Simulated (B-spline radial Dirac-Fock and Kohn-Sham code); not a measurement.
**Photoionisation of curium ions at Cr Kα (5414.7 eV)**

The computed values come from an atomic code on a B-spline grid: independent-particle photoionisation in a Dirac-Hartree-Slater potential with a Latter tail, all multipoles, thresholds from Dirac-Fock ΔSCF. Cross sections in kb; a dash marks an empty subshell or a threshold above the photon energy.

```tsv
ion	configuration	total	4s	4d3/2	5d3/2	5f5/2	6p1/2
Cm	[Rn] 5f7 6d1 7s2	337.5	4.91	15.1	3.02	0.351	0.308
Cm⁺	[Rn] 5f7 7s2	337.5	4.91	15.1	3.03	0.355	0.313
Cm²⁺	[Rn] 5f8	337.4	4.91	15.1	3.00	0.382	0.297
Cm⁴⁺	[Rn] 5f6	337.6	4.91	15.1	3.04	0.326	0.333
```
